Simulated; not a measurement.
C$_{3}$HF$_{5}$, SMILES `FC1C(F)(F)C1(F)F` at its PBE0-D4/def2-TZVP geometry, where that method's forces vanish. Total charge 0; spin multiplicity 1.

```xyz
9

F     0.1717    1.2306    1.5360
C     0.3352    0.7773    0.2839
C     0.4829   -0.7100    0.0452
F     1.3562   -1.1214   -0.8707
F     0.4317   -1.5321    1.0837
C    -0.7757   -0.0154   -0.3706
F    -1.8818   -0.2553    0.3193
F    -1.0309    0.1962   -1.6594
H     0.9107    1.4301   -0.3675
```

Question: What forces (eV/Å) does B3LYP-D4/def2-TZVPP give on these atoms? (Best estimate.)

Answer: The calculation gave: 
```
F1  -0.044  0.148  0.381
C2   0.188  0.131 -0.351
C3  -0.126  0.184 -0.016
F4   0.290 -0.144 -0.307
F5  -0.010 -0.283  0.347
C6   0.204  0.003  0.093
F7  -0.379 -0.079  0.225
F8  -0.089  0.066 -0.433
H9  -0.034 -0.025  0.061
```

B3LYP here is the variant with VWN-RPA as its local correlation; programs differ in this.

Wall times of runs on this molecule (9 atoms): PBE0-D4/def2-TZVPP single point, 3.4 s; PBE0-D4/def2-TZVP vibrational analysis, 3.2 min. They ran on 4 threads of Arm Neoverse V1. The hosts were shared, so the times are rough. The program was a development build.
